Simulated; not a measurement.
All-electron atom: At24+ in [Kr] 4d10 4f14 5s1 (the NIST ground configuration). Calculated with a radial shooting solver on a logarithmic mesh with Libxc functionals: scalar-relativistic Kohn-Sham, PBE, spin-polarised, spherical densities, finite nucleus; open shells are filled with parallel spins first (spin-orbit coupling, left out, can overturn this in heavy ions); Fermi nuclear charge, rms radius 5.5391 fm.

Unscreened Slater integrals over Kohn-Sham orbitals (hartree). They are taken over the spin-up orbitals.

\begin{tabular}{lr}
integral & value \\ \hline
F0(5s,5s) & 1.2544 \\
F0(5s,4f) & 1.4984 \\
G3(5s,4f) & 0.18580 \\
F0(5s,4d) & 1.4995 \\
G2(5s,4d) & 0.17697 \\
F0(5s,4p) & 1.5100 \\
G1(5s,4p) & 0.14350 \\
F0(4f,4f) & 2.2744 \\
F2(4f,4f) & 1.1705 \\
F4(4f,4f) & 0.75512 \\
F6(4f,4f) & 0.54960 \\
F0(4f,4d) & 2.2480 \\
F2(4f,4d) & 1.1223 \\
F4(4f,4d) & 0.72845 \\
G1(4f,4d) & 1.2450 \\
G3(4f,4d) & 0.82352 \\
G5(4f,4d) & 0.59452 \\
F0(4f,4p) & 2.2889 \\
F2(4f,4p) & 1.1596 \\
G2(4f,4p) & 0.98137 \\
G4(4f,4p) & 0.69907 \\
F0(4d,4d) & 2.2506 \\
F2(4d,4d) & 1.1498 \\
F4(4d,4d) & 0.77594 \\
F0(4d,4p) & 2.2884 \\
F2(4d,4p) & 1.1776 \\
G1(4d,4p) & 1.4851 \\
G3(4d,4p) & 0.93964 \\
F0(4p,4p) & 2.3322 \\
F2(4p,4p) & 1.2199 \\
\end{tabular}

The calculation behind this needed 0.29 s of wall time on one thread (processor not recorded).
